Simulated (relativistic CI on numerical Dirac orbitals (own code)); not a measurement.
## Electric-dipole transitions in No LVI

Computed by Dirac-Coulomb-Breit CI, separate exchange-only KLI orbitals for each configuration, QED by a radiative potential, unscaled Slater integrals (own radial code, finite nucleus).

Configurations in the expansion (outside the closed core [Ar] 3d10): 4s²4p⁶4d¹⁰4f, 4s²4p⁶4d⁹4f², 4s²4p⁵4d¹⁰4f², 4s²4p⁶4d¹⁰5s, 4s²4p⁶4d¹⁰5p, 4s4p⁶4d¹⁰4f², 4s²4p⁶4d⁹4f5s, 4s²4p⁶4d¹⁰5d, 4s²4p⁶4d⁹4f5p, 4s²4p⁶4d¹⁰5f, 4s²4p⁶4d¹⁰5g, 4s²4p⁵4d¹⁰4f5s, 4s²4p⁶4d¹⁰6s, 4s²4p⁶4d⁹4f5f, 4s²4p⁶4d¹⁰6p, 4s²4p⁶4d¹⁰6d, 4s²4p⁶4d¹⁰6f, 4s4p⁶4d¹⁰5s², 4s²4p⁶4d¹⁰7s, 4s²4p⁶4d¹⁰7p, 4s4p⁶4d¹⁰4f5p, 4s4p⁶4d¹⁰5p², 4s²4p⁶4d¹⁰8s, 4p⁶4d¹⁰4f³, 4p⁶4d⁹4f⁴, 4p⁵4d¹⁰4f⁴, 4p⁶4d⁹4f³5s. Double excitations out of closed p, d and f shells are left out; levels of such configurations are missing from the list, as are those of other unlisted configurations, and high levels can miss mixing partners. These lack a partner that the ground configuration has and come out too high: 4s²4p⁶4d⁹4f5p, 4s²4p⁵4d¹⁰4f5s, 4s²4p⁶4d⁹4f5f.

| λ vac (nm) | Lower | Upper | A (s⁻¹) | E lower (10³ cm⁻¹) | E upper (10³ cm⁻¹) |
| --- | --- | --- | --- | --- | --- |
| 0.87011 | 4s²4p⁶4d¹⁰4f ²F°5/2 [1] | 4s²4p⁶4d¹⁰5g ²G7/2 [353] | 7.47e+13 | 0.0 | 11492.8 |
| 0.88501 | 4s²4p⁶4d¹⁰4f ²F°7/2 [2] | 4s²4p⁶4d¹⁰5g ²G9/2 [355] | 8.41e+13 | 224.6 | 11523.9 |
| 0.88862 | 4s²4p⁶4d¹⁰4f ²F°7/2 [2] | 4s²4p⁵4d¹⁰4f5s ²F7/2 [351] | 1.73e+13 | 224.6 | 11478.0 |
| 0.89023 | 4s²4p⁶4d¹⁰4f ²F°5/2 [1] | 4s²4p⁵4d¹⁰4f5s ²F5/2 [333] | 1.74e+13 | 0.0 | 11233.1 |
| 0.89193 | 4s²4p⁶4d¹⁰4f ²F°7/2 [2] | 4s²4p⁵4d¹⁰4f5s ²F5/2 [348] | 1.11e+13 | 224.6 | 11436.2 |
| 0.89374 | 4s²4p⁶4d¹⁰4f ²F°5/2 [1] | 4s²4p⁵4d¹⁰4f5s ²G7/2 [323] | 7.66e+12 | 0.0 | 11188.9 |
| 0.89500 | 4s²4p⁶4d¹⁰4f ²F°7/2 [2] | 4s²4p⁵4d¹⁰4f5s ²G9/2 [344] | 8.53e+12 | 224.6 | 11397.8 |
| 0.97073 | 4s²4p⁶4d¹⁰4f ²F°5/2 [1] | 4s²4p⁶4d⁹4f5p ²F5/2 [266] | 1.16e+13 | 0.0 | 10301.5 |
| 0.97077 | 4s²4p⁶4d¹⁰4f ²F°7/2 [2] | 4s²4p⁶4d⁹4f5p ²F7/2 [292] | 8.91e+12 | 224.6 | 10525.7 |
| 0.97370 | 4s²4p⁶4d¹⁰4f ²F°5/2 [1] | 4s²4p⁶4d⁹4f5p ²G7/2 [255] | 1.06e+13 | 0.0 | 10270.1 |
| 0.97524 | 4s²4p⁶4d¹⁰4f ²F°7/2 [2] | 4s²4p⁶4d⁹4f5p ²G9/2 [287] | 1.07e+13 | 224.6 | 10478.5 |
| 1.0545 | 4s²4p⁶4d¹⁰4f ²F°5/2 [1] | 4s²4p⁶4d⁹4f5p ²F5/2 [227] | 8.44e+12 | 0.0 | 9483.5 |
| 1.0571 | 4s²4p⁶4d¹⁰4f ²F°7/2 [2] | 4s²4p⁶4d⁹4f5p ²F7/2 [235] | 1.10e+13 | 224.6 | 9684.6 |
| 1.0585 | 4s²4p⁶4d¹⁰4f ²F°7/2 [2] | 4s²4p⁶4d⁹4f5p ²H9/2 [234] | 4.31e+12 | 224.6 | 9672.1 |
| 1.0634 | 4s²4p⁶4d¹⁰4f ²F°7/2 [2] | 4s²4p⁶4d⁹4f5p ²G9/2 [231] | 6.50e+12 | 224.6 | 9628.1 |
| 1.0647 | 4s²4p⁶4d¹⁰4f ²F°5/2 [1] | 4s²4p⁶4d⁹4f5p ²G7/2 [223] | 8.22e+12 | 0.0 | 9392.5 |
| 1.5309 | 4s²4p⁶4d⁹4f² ²L15/2 [80] | 4s²4p⁵4d¹⁰4f² ²K°13/2 [262] | 1.40e+13 | 3747.9 | 10280.0 |
| 1.5353 | 4s²4p⁶4d⁹4f² ⁴K13/2 [71] | 4s²4p⁵4d¹⁰4f² ⁴I°11/2 [244] | 1.39e+13 | 3684.3 | 10197.7 |
| 2.5177 | 4s²4p⁶4d¹⁰4f ²F°5/2 [1] | 4s²4p⁶4d⁹4f² ²F5/2 [98] | 1.31e+13 | 0.0 | 3971.8 |
| 2.5333 | 4s²4p⁶4d¹⁰4f ²F°7/2 [2] | 4s²4p⁶4d⁹4f² ²D5/2 [108] | 1.20e+13 | 224.6 | 4172.0 |
| 2.5372 | 4s²4p⁶4d¹⁰4f ²F°5/2 [1] | 4s²4p⁶4d⁹4f² ²D3/2 [96] | 1.13e+13 | 0.0 | 3941.4 |
| 2.5418 | 4s²4p⁶4d¹⁰4f ²F°7/2 [2] | 4s²4p⁶4d⁹4f² ²F7/2 [107] | 1.27e+13 | 224.6 | 4158.8 |
| 2.5893 | 4s²4p⁶4d¹⁰4f ²F°7/2 [2] | 4s²4p⁶4d⁹4f² ²G9/2 [106] | 8.35e+12 | 224.6 | 4086.7 |
| 2.6533 | 4s²4p⁶4d¹⁰4f ²F°5/2 [1] | 4s²4p⁶4d⁹4f² ²G7/2 [82] | 5.84e+12 | 0.0 | 3768.9 |
| 3.0337 | 4s²4p⁶4d⁹4f² ²K15/2 [36] | 4s²4p⁵4d¹⁰4f² ²I°13/2 [140] | 1.76e+12 | 3090.8 | 6387.1 |
| 3.0360 | 4s²4p⁶4d⁹4f² ²L17/2 [23] | 4s²4p⁵4d¹⁰4f² ²K°15/2 [128] | 2.49e+12 | 2989.3 | 6283.1 |
| 3.0395 | 4s²4p⁶4d⁹4f² ⁴I13/2 [25] | 4s²4p⁵4d¹⁰4f² ⁴H°11/2 [129] | 1.89e+12 | 2995.5 | 6285.6 |
| 3.0409 | 4s²4p⁶4d⁹4f² ²K13/2 [6] | 4s²4p⁵4d¹⁰4f² ²I°11/2 [114] | 2.57e+12 | 2741.6 | 6030.1 |
| 3.0413 | 4s²4p⁶4d⁹4f² ⁴G7/2 [5] | 4s²4p⁵4d¹⁰4f² ⁴G°7/2 [113] | 1.07e+12 | 2724.3 | 6012.3 |
| 3.0420 | 4s²4p⁶4d⁹4f² ⁴K17/2 [45] | 4s²4p⁵4d¹⁰4f² ⁴I°15/2 [144] | 2.48e+12 | 3160.6 | 6447.9 |
| 3.0437 | 4s²4p⁶4d⁹4f² ⁴K15/2 [16] | 4s²4p⁵4d¹⁰4f² ⁴I°13/2 [123] | 2.51e+12 | 2935.6 | 6221.0 |
| 3.0508 | 4s²4p⁶4d⁹4f² ⁴I11/2 [9] | 4s²4p⁵4d¹⁰4f² ⁴H°9/2 [116] | 1.87e+12 | 2777.1 | 6054.9 |
| 3.0519 | 4s²4p⁶4d⁹4f² ⁴H13/2 [21] | 4s²4p⁵4d¹⁰4f² ⁴G°11/2 [125] | 2.30e+12 | 2969.3 | 6245.9 |
| 3.0540 | 4s²4p⁶4d⁹4f² ⁴F5/2 [3] | 4s²4p⁵4d¹⁰4f² ⁴G°5/2 [112] | 1.07e+12 | 2691.6 | 5966.0 |
| 3.0554 | 4s²4p⁶4d⁹4f² ⁴F3/2 [4] | 4s²4p⁵4d¹⁰4f² ⁴G°5/2 [112] | 1.22e+12 | 2693.1 | 5966.0 |
| 3.0598 | 4s²4p⁶4d⁹4f² ²H9/2 [13] | 4s²4p⁵4d¹⁰4f² ²G°7/2 [119] | 2.33e+12 | 2840.0 | 6108.1 |
| 3.0703 | 4s²4p⁶4d⁹4f² ⁴G7/2 [11] | 4s²4p⁵4d¹⁰4f² ⁴F°5/2 [117] | 1.60e+12 | 2809.7 | 6066.7 |
| 3.0741 | 4s²4p⁶4d⁹4f² ⁴H11/2 [19] | 4s²4p⁵4d¹⁰4f² ⁴G°9/2 [121] | 1.55e+12 | 2957.0 | 6209.9 |
| 3.0750 | 4s²4p⁶4d⁹4f² ⁴H9/2 [7] | 4s²4p⁵4d¹⁰4f² ⁴G°7/2 [113] | 1.38e+12 | 2760.3 | 6012.3 |
| 3.1065 | 4s²4p⁶4d¹⁰4f ²F°5/2 [1] | 4s²4p⁶4d⁹4f² ²G7/2 [50] | 1.54e+12 | 0.0 | 3219.0 |
| 3.1097 | 4s²4p⁶4d¹⁰4f ²F°5/2 [1] | 4s²4p⁶4d⁹4f² ²D3/2 [49] | 1.09e+12 | 0.0 | 3215.7 |
| 3.1256 | 4s²4p⁶4d¹⁰4f ²F°7/2 [2] | 4s²4p⁶4d⁹4f² ⁴P5/2 [63] | 9.16e+11 | 224.6 | 3424.0 |
| 3.1540 | 4s²4p⁶4d¹⁰4f ²F°7/2 [2] | 4s²4p⁶4d⁹4f² ⁴F7/2 [62] | 1.06e+12 | 224.6 | 3395.2 |
| 3.1776 | 4s²4p⁶4d¹⁰4f ²F°5/2 [1] | 4s²4p⁶4d⁹4f² ⁴G5/2 [44] | 8.43e+11 | 0.0 | 3147.1 |
| 3.1792 | 4s²4p⁶4d¹⁰4f ²F°7/2 [2] | 4s²4p⁶4d⁹4f² ²H9/2 [61] | 6.90e+11 | 224.6 | 3370.0 |

Terms are leading LS components. Brackets give the number of a level in order of energy, since labels repeat. The list gives strong lines, with weight on those to low levels, without lines whose two gauges differ by over a factor of 2.5, among the lowest 400 of 3043 levels, so that lines to higher ones, which can be the strongest, are missing. Levels whose partners in the same complex of configurations lie outside the list can be far off, and so can their lines. Rates are taken at the computed energies, electric ones in the length gauge.

At this charge energies of transitions that change n are usually good to better than 1 %, and those within a shell (Δn = 0) to a few per cent.

LS names give the leading component of a level, which can be under half, so a name can repeat, a term be missing and a line seem to break the LS rules.

The calculation behind this took 3.7 s of wall time on one thread of Arm Neoverse V1. The host was shared with other jobs, which can slow a run.
